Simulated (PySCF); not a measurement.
**How methods differ on the excitation energy of Rn²⁺**

Rn²⁺ [Xe] 4f14 5d10 6s2 6p4 (3P) → Rn²⁺ [Xe] 4f14 5d10 6s1 6p5 (3P), as a difference of total energies. Calculation: PySCF 2.14, in x2c-TZVPPall (11s7p6d3f, 83 functions); the spin-free X2C one-electron Hamiltonian (Gaussian nucleus). Correlated levels: valence: [Xe] 4f14 5d10 frozen; valence and next inner shell: [Kr] 4d10 4f14 frozen. The calculations carry no spin-orbit coupling.

| method | excitation energy (eV) |
| --- | --- |
| UHF | 16.563 |
| LDA | 15.515 |
| PBE | 15.433 |
| PBE0 | 15.748 |
| r2SCAN | 15.659 |
| TPSSh | 15.541 |
| revPBE | 15.422 |
| HSE06 | 15.703 |
| ROHF | 16.571 |
| MP2 (valence) | 15.587 |
| SCS-MP2 (valence) | 15.441 |
| MP2 (valence and next inner shell) | 15.397 |
| SCS-MP2 (valence and next inner shell) | 15.257 |

**Question.** How much does correlation contribute at MP2 (valence and next inner shell)?

**Answer.** 15.397 − (16.563) = -1.166 eV, measured against UHF.

Spin-orbit coupling is strong in these open shells (close to jj coupling). The scalar numbers leave it out and a first-order estimate fails, so it can dominate the gap to the real levels.
